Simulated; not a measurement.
A set of 12 reactions (ligand exchange), with CCSD(T)/CBS values in kJ/mol:

| reaction | ΔE |
| --- | --- |
| `BC1CC1` + `[OH][AlH][CH2]S` → `B[O][AlH][CH2]S` + `C1CC1` | -108.5 |
| `CC[AsH][SiH3]` + `[SiH3]S` → `[SiH3]S[AsH][SiH3]` + `CC` | -55.4 |
| `C[O][GaH][OH]` + CH₃OH → `C[O][GaH][O]C` + H₂O | 1.7 |
| `C[S][AlH][CH2]F` + CH₃OH → `C[O][AlH][CH2]F` + CH₃SH | -24.0 |
| `[NH2][AlH][SiH2][SiH2]Cl` + NH₃ → `[NH2][AlH][NH2]` + `[SiH3][SiH2]Cl` | -63.8 |
| `C[O][GaH][OH]` + HCl → `[OH][GaH][Cl]` + CH₃OH | -64.7 |
| `[SiH3][SiH3]` + `O[SiH2][NH][AlH2]` → `[AlH2][NH][SiH2]O[SiH3]` + SiH₄ | -103.9 |
| `[SiH3][O][Cd][O][SiH3]` + `C[NH][AlH][F]` → `C[N]([SiH3])[AlH][F]` + `[OH][Cd][O][SiH3]` | 54.7 |
| `O[SiH2]C(F)[TeH]` + NH₃ → `N[SiH2]C(F)[TeH]` + H₂O | 36.0 |
| `[OH][AlH][CH2]F` + CH₃SH → `C[S][AlH][CH2]F` + H₂O | 25.0 |
| `O[SiH](F)[SiH2]I` + HCl → `O[SiH](F)[SiH2]Cl` + HI | 2.5 |
| `C[B]([GeH3])[SeH]` + HCl → `C[B](Cl)[GeH3]` + H₂Se | -1.0 |

Program: an electronic-structure code. Geometries: PBE0-D4/def2-TZVP. ΔE: electronic, gas phase. CBS: MP2 limit from def2 TZ/QZ plus the TZ coupled-cluster correction, frozen cores. This one scheme is used for every species. Functionals use def2-TZVPP. B3LYP here is the variant with VWN-RPA as its local correlation; programs differ in this. def2 core potentials past Kr. For As, Cd, Ga, Ge, I, Se, Te outer-core shells are correlated without core-valence functions, which leaves a few kJ/mol of doubt a bond. Scalar relativity is left out up to krypton. Each species was taken in one conformer, which may not be the lowest.

(1) Give the mean, mean absolute and largest difference (level minus CCSD(T)/CBS, kJ/mol) for: PBE0-D4, B3LYP-D4, ωB97X-V, ωB97M-V, r2SCAN, PBE0, B3LYP, HF/def2-TZVPP, MP2/def2-TZVPP, SCS-MP2/def2-TZVPP, CCSD/def2-TZVPP, CCSD(T)/def2-TZVPP, MP2/CBS(def2), CCSD/CBS(def2). (An estimate is asked.)

The largest T1 diagnostic in the set is 0.016, for `[OH][Cd][O][SiH3]` (customary mark 0.02).

CCSD(T)/CBS is a level of theory with its own doubt, and the functionals carry their triple-zeta basis error, so these figures describe this set and don't rank the functionals.

Answers

(1) Computed: 
| level | mean | mean absolute | largest |
| --- | --- | --- | --- |
| PBE0-D4 | 1.3 | 5.7 | 17.8 |
| B3LYP-D4 | -2.2 | 4.0 | -7.9 |
| ωB97X-V | -0.8 | 3.9 | -9.6 |
| ωB97M-V | -1.9 | 4.0 | -9.7 |
| r2SCAN | 0.2 | 3.5 | 8.7 |
| PBE0 | 1.5 | 5.4 | 19.7 |
| B3LYP | -2.0 | 7.6 | 12.9 |
| HF/def2-TZVPP | -6.3 | 16.2 | 26.5 |
| MP2/def2-TZVPP | -0.3 | 2.6 | -8.2 |
| SCS-MP2/def2-TZVPP | -1.3 | 5.7 | -13.1 |
| CCSD/def2-TZVPP | -0.2 | 4.6 | 7.7 |
| CCSD(T)/def2-TZVPP | 0.6 | 2.6 | -5.0 |
| MP2/CBS(def2) | -1.0 | 2.7 | -7.5 |
| CCSD/CBS(def2) | -0.8 | 2.5 | -4.5 |

Wall times of runs on species here (2 to 13 atoms): PBE0-D4/def2-TZVPP single point (38 runs), 0.2 to 7 s each on 2 to 4 threads, plus one NVIDIA H100 GPU for one of the runs; B97M-V/def2-TZVPP single point (29 runs), 0.55 to 29 s each on 2 to 4 threads, plus one NVIDIA H100 GPU for one of the runs; PBE0-D4/def2-TZVP relaxation (38 runs), 0.65 s to 1.7 min each on 2 to 4 threads, plus one NVIDIA H100 GPU for 3 of the runs; CCSD(T)/def2-TZVPP single point (38 runs), 0.25 s to 8.8 min each on 2 to 4 threads, plus one NVIDIA H100 GPU for 3 of the runs. They ran on various AMD EPYC, Arm Neoverse and Intel Xeon processors (where recorded). Some hosts and some GPUs were shared, so the times are rough. The program was a development build.
